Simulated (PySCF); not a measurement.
Isomers of C8H11ClO, one GFN2-xTB conformer each. Single-point energies are computed at PBE0/pcSseg-1 (PySCF, gas phase, no added dispersion term), electronic only.

**Question.** Rank them by PBE0/pcSseg-1 energy, lowest first (kcal/mol).
A. `[CH2:1]=[CH:2][C@@:3]1([CH3:4])[CH2:5][C@@:6]1([CH3:7])[C:8](=[O:9])[Cl:10]` with C1–C2–C3–C4 16°, C5–C6–C8–O9 8°
B. `[CH2:1]=[CH:2][C@@:3]1([Cl:4])[CH2:5][CH2:6][C@@H:7]2[O:8][C@@H:9]2[CH2:10]1` with C1–C2–C3–Cl4 119°, C2–C3–C5–C6 60°, C3–C5–C6–C7 52°, C5–C6–C7–O8 49°, C6–C7–O8–C9 -111°
C. `[CH2:1]=[CH:2][C@@:3]1([CH2:4][CH3:5])[CH2:6][C@H:7]1[C:8](=[O:9])[Cl:10]` with C1–C2–C3–C4 16°, C2–C3–C4–C5 70°, C6–C7–C8–O9 21°
D. `[CH2:1]=[CH:2]/[C:3]([CH3:4])=[C:5](\[CH2:6][CH3:7])[C:8](=[O:9])[Cl:10]` with C1–C2–C3–C4 35°, C3–C5–C6–C7 79°, C3–C5–C8–O9 9°
E. `[CH2:1]=[CH:2][C@@H:3]1[CH2:4][C@H:5]([C:6](=[O:7])[Cl:8])[C@H:9]1[CH3:10]` with C1–C2–C3–C4 -133°, C4–C5–C6–O7 -5°, C2–C3–C4–C5 -128°, C3–C4–C5–C6 125°, C4–C5–C9–C10 -129°, C2–C3–C9–C5 128°
F. `[CH2:1]=[CH:2][C@@H:3]1[CH2:4][C@:5]1([CH2:6][CH3:7])[C:8](=[O:9])[Cl:10]` with C1–C2–C3–C4 -151°, C4–C5–C6–C7 134°, C4–C5–C8–O9 -26°

**Answer.** E (0.0), D (0.3), C (2.2), A (3.0), F (3.7), B (9.8).

As drawn, the lowest has a four-membered ring and a C=O bond, which the highest lacks; the highest has a three-membered ring, which the lowest lacks. Neighbours under 2.5 kcal/mol apart (C=C[C@@H]1C[C@H](C(=O)Cl)[C@H]1C and C=C/C(C)=C(\CC)C(=O)Cl; C=C/C(C)=C(\CC)C(=O)Cl and C=C[C@@]1(CC)C[C@H]1C(=O)Cl; C=C[C@@]1(CC)C[C@H]1C(=O)Cl and C=C[C@@]1(C)C[C@@]1(C)C(=O)Cl; C=C[C@@]1(C)C[C@@]1(C)C(=O)Cl and C=C[C@@H]1C[C@]1(CC)C(=O)Cl) can change places with a better method, another conformer or zero-point energy. GFN2-xTB itself gives, in the same order: 0.8, 7.3, 6.5, 5.7, 6.8, 0.0. GFN2-xTB puts C=C[C@@]1(Cl)CC[C@@H]2O[C@@H]2C1 lowest instead; measured from each level's own lowest isomer, the values differ by up to 9.8 kcal/mol (C=C[C@@]1(Cl)CC[C@@H]2O[C@@H]2C1: 0.0 against 9.8).

**Question.** Which frontier levels, dipoles and rotational constants go with these structures?

**Answer.** 
| SMILES | HOMO (eV, PBE0/pcSseg-1) | LUMO (eV) | dipole (D) | A, B, C (MHz) |
| --- | --- | --- | --- | --- |
| C=C[C@@H]1C[C@H](C(=O)Cl)[C@H]1C | -7.62 | -0.98 | 3.19 | 2141, 643.0, 554.6 |
| C=C/C(C)=C(\CC)C(=O)Cl | -7.30 | -2.34 | 4.23 | 1778, 789.0, 577.2 |
| C=C[C@@]1(CC)C[C@H]1C(=O)Cl | -7.47 | -1.14 | 3.74 | 1987, 654.1, 604.5 |
| C=C[C@@]1(C)C[C@@]1(C)C(=O)Cl | -7.35 | -1.05 | 3.60 | 1602, 885.6, 766.0 |
| C=C[C@@H]1C[C@]1(CC)C(=O)Cl | -7.36 | -1.12 | 3.33 | 1494, 876.3, 730.9 |
| C=C[C@@]1(Cl)CC[C@@H]2O[C@@H]2C1 | -7.84 | -0.43 | 2.69 | 1780, 928.5, 842.4 |

**Question.** As an exercise, what shares would exp(−E/RT) give at 1000 K from these electronic energies alone (no entropy, no degeneracies)?

**Answer.** RT = 1.987 kcal/mol: C=C[C@@H]1C[C@H](C(=O)Cl)[C@H]1C 38.9 %, C=C/C(C)=C(\CC)C(=O)Cl 33.6 %, C=C[C@@]1(CC)C[C@H]1C(=O)Cl 12.6 %, C=C[C@@]1(C)C[C@@]1(C)C(=O)Cl 8.4 %, C=C[C@@H]1C[C@]1(CC)C(=O)Cl 6.1 %, C=C[C@@]1(Cl)CC[C@@H]2O[C@@H]2C1 0.3 %.

Timing: 6 timed runs behind this (PBE0/pcSseg-1 NMR shielding; inputs of 21 atoms) took 46 s to 2.8 min of wall time each (median 58 s), on one thread of Arm Neoverse V1 or Arm Neoverse V2 (where recorded). Some hosts were shared with other jobs.
